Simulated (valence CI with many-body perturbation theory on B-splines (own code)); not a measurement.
**Level structure of Bh75+**

Level of theory: valence CI with perturbative core correlation (CI+MBPT): four valence electrons over a frozen Dirac-Fock core [Ar] 3d10, radial functions for each j: 11 s, 11 p, 10 d, 8 f, 5 g, 2 h, with the one-electron correlation potential Σ1, the two-electron term Σ2, the three-electron term Σ3, Breit, model QED; selected CI, second order for the rest, scaled by the run's own slope (own B-spline code, finite nucleus).

No measured spectrum was set against this ion. As an estimate, large intervals hold to a few tenths of a per cent, small ones and those within an open d or f shell to about a per cent. Among the levels kept, up to 570 cm⁻¹ of a level comes from second order outside the variational space, and about a tenth of that is noise between levels of different J, which matters for small intervals.

Levels 136 to 170 of 170, with energies above the lowest level, (4s^2 4p1/2^2) J=0. "Leading %" is the weight of the configuration and term that name the level; weights of strongly mixed levels are sums over their largest components and can fall short. In the jj column 3d3/2^4 stands for four electrons in 3d with j = 3/2. Lifetimes count E1, E2, E3, M1 and M2 decay at the calculated energies, and are blank where another channel may lead or the interval is too uncertain; long ones can be off by a factor of two.

```tsv
No.	Configuration	Term	J	E (× 10³ cm⁻¹)	Leading %	Leading jj	Second component	Lifetime
136	4s4p²4f	³H°	6	19375	64	4s 4p1/2 4p3/2 4f7/2 (99 %)	36 % 4s4p²4f ⁵G°	1.49 ps
137	4s4p²4f	¹F°	3	19380	11	4s 4p1/2 4p3/2 4f5/2 (55 %)	10 % 4s4p4d² ³G°	48.5 fs
138	4s4p²4f	³F°	2	19395	35	4s 4p1/2 4p3/2 4f7/2 (88 %)	25 % 4s4p²4f ³D°	381 fs
139	4p²4d²	³F	2	19395	40	4p1/2^2 4d3/2^2 (99 %)	21 % 4p²4d² ⁵G	2.09 ps
140	4s4p²4f	³F°	4	19410	58	4s 4p1/2 4p3/2 4f7/2 (92 %)	13 % 4s4p²4f ¹G°	625 fs
141	4s4p²4f	³G°	5	19413	60	4s 4p1/2 4p3/2 4f7/2 (89 %)	16 % 4s4p²4f ¹H°	1.11 ps
142	4s4p²4f	¹F°	3	19445	33	4s 4p1/2 4p3/2 4f7/2 (94 %)	20 % 4s4p²4f ³D°	480 fs
143	4s4p³	¹P°	1	19446	31	4s 4p3/2^3 (90 %)	24 % 4s4p³ ³D°	29.3 fs
144	4s4p²4f	¹D°	2	19503	42	4s 4p1/2 4p3/2 4f7/2 (93 %)	21 % 4s4p²4f ³F°	402 fs
145	4p²4d²	³P	0	19527	59	4p1/2^2 4d3/2^2 (99 %)	24 % 4p²4d² ⁵D	2.00 ps
146	4s4p²4f	¹P°	1	19542	42	4s 4p1/2 4p3/2 4f7/2 (93 %)	36 % 4s4p²4f ³D°	853 fs
147	4s4p²4f	¹G°	4	19559	35	4s 4p1/2 4p3/2 4f7/2 (90 %)	20 % 4s4p²4f ³G°	86.0 fs
148	4s4p²4f	³G°	5	19562	39	4s 4p1/2 4p3/2 4f7/2 (95 %)	28 % 4s4p²4f ¹H°	80.0 fs
149	4s4p²4f	³D°	3	19566	45	4s 4p1/2 4p3/2 4f7/2 (87 %)	13 % 4s4p²4f ³G°	70.0 fs
150	4s4p²4f	³G°	4	19578	31	4s 4p1/2 4p3/2 4f7/2 (97 %)	23 % 4s4p²4f ³F°	50.7 fs
151	4s4p²4f	³P°	2	19595	39	4s 4p1/2 4p3/2 4f7/2 (94 %)	28 % 4s4p²4f ³D°	81.0 fs
152	4s4p²4f	³F°	3	19631	38	4s 4p1/2 4p3/2 4f7/2 (96 %)	21 % 4s4p²4f ¹F°	54.4 fs
153	4s²4d4f	³H°	4	19795	78	4s^2 4d3/2 4f5/2 (94 %)	14 % 4s²4d4f ¹G°	38.4 fs
154	4s²4d4f	³F°	2	19853	54	4s^2 4d3/2 4f5/2 (93 %)	30 % 4s²4d4f ¹D°	34.3 fs
155	4s²4d4f	³G°	3	19935	68	4s^2 4d3/2 4f5/2 (94 %)	20 % 4s²4d4f ¹F°	36.3 fs
156	4s4p4d²	⁵D°	4	20000	32	4s 4p1/2 4d5/2^2 (94 %)	17 % 4s4p4d² ⁵F°	237 fs
157	4s²4d4f	³D°	1	20022	43	4s^2 4d3/2 4f5/2 (94 %)	32 % 4s²4d4f ¹P°	35.2 fs
158	4s4p4d²	³D°	2	20060	26	4s 4p1/2 4d5/2^2 (97 %)	18 % 4s4p4d² ³P°	268 fs
159	4s4p4d²	³G°	5	20094	39	4s 4p1/2 4d5/2^2 (94 %)	20 % 4s4p4d² ⁵G°	288 fs
160	4s4p4d²	³D°	3	20157	29	4s 4p1/2 4d5/2^2 (96 %)	23 % 4s4p4d² ³F°	268 fs
161	4s4p4d²	³P°	0	20193	75	4s 4p1/2 4d5/2^2 (98 %)	18 % 4s4p4d² ⁵D°	282 fs
162	4s²4d4f	³G°	4	20209	35	4s^2 4d3/2 4f7/2 (90 %)	26 % 4s²4d4f ¹G°	38.8 fs
163	4s4p4d²	³G°	4	20217	26	4s 4p1/2 4d5/2^2 (91 %)	17 % 4s4p4d² ¹G°	179 fs
164	4s4p4d²	³F°	2	20223	26	4s 4p1/2 4d5/2^2 (94 %)	23 % 4s4p4d² ¹D°	238 fs
165	4s4p4d²	³D°	3	20229	24	4s 4p1/2 4d5/2^2 (66 %)	14 % 4s²4d4f ³F°	103 fs
166	4s4p4d²	³P°	1	20237	30	4s 4p1/2 4d5/2^2 (96 %)	22 % 4s4p4d² ³D°	228 fs
167	4s²4d4f	³F°	3	20262	33	4s^2 4d3/2 4f7/2 (63 %)	22 % 4s²4d4f ³D°	42.8 fs
168	4s²4d4f	³H°	5	20263	63	4s^2 4d3/2 4f7/2 (92 %)	22 % 4s²4d4f ¹H°	41.9 fs
169	4s4p4d²	³P°	1	20306	47	4s 4p1/2 4d5/2^2 (97 %)	19 % 4s4p4d² ¹P°	253 fs
170	4s²4d4f	³P°	2	20307	51	4s^2 4d3/2 4f7/2 (92 %)	29 % 4s²4d4f ³D°	35.7 fs
```

Where two levels of one J and parity lie close, their mixing, g and order are uncertain.

Cost: the run behind this needed 2.6 min of wall time on one thread of Arm Neoverse V1. The host was shared, so the time is rough.
